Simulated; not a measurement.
Basis sets compared for Ta(CH2)Cl3 (CH2Cl3Ta). The state is a singlet with charge 0. Geometry r2SCAN-D4/def2-SVP. The program on 4 threads of Arm Neoverse V1 on a shared host; times are rough, and most runs start from earlier orbitals.

```xyz
7

Ta    0.466   -0.556    0.002
C    -0.747    0.911   -0.161
H    -1.839    0.776   -0.235
H    -0.422    1.963   -0.111
Cl    2.491    0.219   -0.744
Cl   -0.557   -2.333   -1.024
Cl    0.609   -0.980    2.274
```

In the def2 sets Ta takes a core potential; there is no spin–orbit coupling. The restricted singlet is unstable towards broken spin symmetry in Hartree–Fock (as tested in another run); at PBE-D4/def2-SVP, PBE0-D4/def2-SVP, PBE0-D4/def2-TZVP this wasn't settled.

Binding counts from free atoms (Ta quartet, C triplet, H doublet, Cl doublet) in the same basis, without a counterpoise term.

```
           level  functions  energy (Eh)  HOMO (eV)  LUMO (eV)  binding per atom (eV)  wall time
 PBE-D4/def2-SVP        110   -1476.0587      -5.79      -3.58                   4.15      1.4 s
PBE0-D4/def2-SVP        110   -1476.1237      -6.99      -2.82                   4.00      1.9 s
```

Problem. Estimate the rows for PBE-D4/def2-TZVP, PBE0-D4/def2-TZVP.

Solution. 
```
            level  functions  energy (Eh)  HOMO (eV)  LUMO (eV)  binding per atom (eV)  wall time
 PBE-D4/def2-TZVP        194   -1476.5914      -5.81      -3.63                   4.14      2.4 s
PBE0-D4/def2-TZVP        194   -1476.6536      -6.96      -2.81                   4.01      3.6 s
```
